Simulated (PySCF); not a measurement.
Compound: C4H6F2OS.
Atom-mapped SMILES: `[CH3:1][S@@:2](=[O:3])/[CH:4]=[CH:5]/[CH:6]([F:7])[F:8]` (hydrogens: H9, H10, H11 on C1; H12 on C4; H13 on C5; H14 on C6)

Cartesian coordinates in Å at the GFN2-xTB level; atoms count from 1:
```xyz
14
C4H6F2OS angstrom
C     -2.4027    0.5482    0.1217
S     -1.3277   -0.4000    1.2988
O     -1.3785   -1.7935    0.8694
C      0.1997    0.2767    0.5769
C      1.0233   -0.5319   -0.0586
C      2.3133   -0.1161   -0.6963
F      2.5492    1.2101   -0.5443
F      3.3648   -0.7574   -0.1265
H     -3.4293    0.2546    0.3142
H     -2.1316    0.2965   -0.8972
H     -2.2750    1.6072    0.3113
H      0.3694    1.3297    0.7261
H      0.7833   -1.5847   -0.1407
H      2.3410   -0.3399   -1.7768
```

Level of theory: B3LYP/def2-SVPD in PySCF (dipole) on a GFN2-xTB geometry, gas phase.

Take the most abundant isotopes and a rigid rotor. The values belong to one conformer with, in the numbering `[CH3:1][S@@:2](=[O:3])/[CH:4]=[CH:5]/[CH:6]([F:7])[F:8]`, C1–S2–C4–C5 -114°, C4–C5–C6–F7 0°.

Problem. What are A, B and C (cm⁻¹)?

Solution. Ia = 131.43, Ib = 649.83, Ic = 730.66 u·Å²; 505379 MHz·u·Å²/I gives 3845, 777.7 and 691.7 MHz, that is A = 0.12826, B = 0.02594, C = 0.02307 cm⁻¹.

Problem. Classify the top.

Solution. A near-prolate asymmetric top. Ray's parameter κ = (2B − A − C)/(A − C) = -0.945; −1 is the prolate and +1 the oblate limit.

Problem. Is it planar, by Δ = Ic − Ia − Ib?

Solution. Not planar: Δ = Ic − Ia − Ib = -50.60 u·Å². For a rigid frame Δ = −2 Σ m c², so Σ m c² = 25.30 u·Å² lies off the ab plane: 6.44 from hydrogen and 18.86 from heavier atoms. The atom farthest from that plane is 1.52 Å away.

Problem. Predict some low-J microwave lines.

Solution. The dipole components are |μa| = 1.10 D, |μb| = 3.27 D, |μc| = 0.84 D. Intensities carry the squares of the components, which stand as 0.11 : 1.00 : 0.07 (a : b : c). Some lines, for components of 0.1 D or more:

| type | branch | J(Ka,Kc) | MHz | lower level (cm⁻¹) |
| --- | --- | --- | --- | --- |
| a | R | 1(0,1) ← 0(0,0) | 1469 | 0.000 |
| a | R | 2(1,2) ← 1(1,1) | 2853 | 0.151 |
| a | R | 2(0,2) ← 1(0,1) | 2937 | 0.049 |
| a | R | 2(1,1) ← 1(1,0) | 3025 | 0.154 |
| b | Q | 3(1,2) ← 3(0,3) | 3376 | 0.294 |
| a | R | 3(1,2) ← 2(1,1) | 4536 | 0.255 |
| b | R | 1(1,1) ← 0(0,0) | 4537 | 0.000 |
| c | Q | 3(2,2) ← 3(1,2) | 9075 | 0.406 |
| c | Q | 2(2,1) ← 2(1,1) | 9203 | 0.255 |
| b | Q | 2(2,0) ← 2(1,1) | 9204 | 0.255 |
| b | Q | 2(2,1) ← 2(1,2) | 9461 | 0.246 |
| c | R | 2(2,0) ← 1(1,0) | 12229 | 0.154 |
| c | R | 2(2,1) ← 1(1,1) | 12313 | 0.151 |
| b | R | 2(2,0) ← 1(1,1) | 12315 | 0.151 |
| b | R | 3(2,2) ← 2(1,1) | 13611 | 0.255 |
| c | R | 3(2,2) ← 2(1,2) | 13869 | 0.246 |
| b | R | 3(2,1) ← 2(1,2) | 13878 | 0.246 |
| b | Q | 3(3,0) ← 3(2,1) | 15545 | 0.709 |
| c | R | 3(3,1) ← 2(2,1) | 19962 | 0.562 |

Problem. Estimate the classical rotational partition function at 200 K, 298.15 K and 500 K.

Solution. Point group C1, symmetry number σ = 1; q = (√π/σ)·√((kT/h)³/(ABC)), k/h = 20836.6 MHz/K: 332000 at 200 K, 603000 at 298.15 K, 1310000 at 500 K.

No frequency check. These are rigid-rotor constants of the computed structure; measured ground-state constants (B0) also hold zero-point vibration. A rigid rotor knows nothing of internal rotation, which can split or shift real lines.

Cost: the TDDFT B3LYP/def2-SVPD run behind this (14 atoms in its input) took 40 s on one thread of Arm Neoverse V1, with a peak memory of 0.83 GiB. The host was shared with other jobs, which can slow a run.
